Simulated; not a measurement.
```yaml
crystal:
  periodic: [false, false, false]
  atoms:
    - {symbol: N, position_ang: [-0.511979, 1.055925, 0.316640]}
    - {symbol: C, position_ang: [0.721804, 0.234667, 0.307348]}
    - {symbol: B, position_ang: [-0.676502, -0.483333, 0.600745]}
    - {symbol: Si, position_ang: [0.304906, -1.026593, -0.985577]}
    - {symbol: H, position_ang: [-0.794336, 1.530687, -0.533309]}
    - {symbol: H, position_ang: [-0.619176, 1.654194, 1.126075]}
    - {symbol: H, position_ang: [1.559375, 0.594998, 0.889460]}
    - {symbol: H, position_ang: [-1.238632, -0.853061, 1.581760]}
    - {symbol: H, position_ang: [0.137837, -0.554546, -2.393364]}
    - {symbol: H, position_ang: [1.199802, -2.204139, -0.906879]}
basis:
  gaussian: {orbitals: def2-SVPD}
hamiltonian: {xc: {name: B3LYP}}
```

```sh
$ dft run in.yaml --threads 2 --pin off --events-out ev --progress --plain --max-ram 4352MiB
```

It prints (some lines left out):

```
Functional definition: B3LYP
1124 factors; their error is unknown
mean field evaluation 1: about -11165.9757 eV, gradient 5.2e1 eV
mean field evaluation 2: about -11154.3406 eV, gradient 8.4e1 eV
mean field evaluation 4: about -11172.9015 eV, gradient 2.6e0 eV
mean field evaluation 8: about -11172.9216 eV, gradient 3.4e-2 eV
mean field evaluation 16: about -11172.9526 eV, gradient 2.9e-5 eV
mean field -11172.95259895 eV, -410.5984347121 hartree, gradient 2.9e-5 eV, S^2 0.000000; 0 other end points of the search recorded, 0 dependent functions left out
reference -11172.95286619 eV, -410.5984445330 hartree; 19, 19 occupied and 113, 113 virtual orbitals, 1124 factors
Total energy: -11172.95286619 eV, -410.5984445330 hartree
```

Hardware: 2 threads of an AMD EPYC 7B13 on a shared host. Wall time 1.9 s, peak host memory 0.22 GiB.
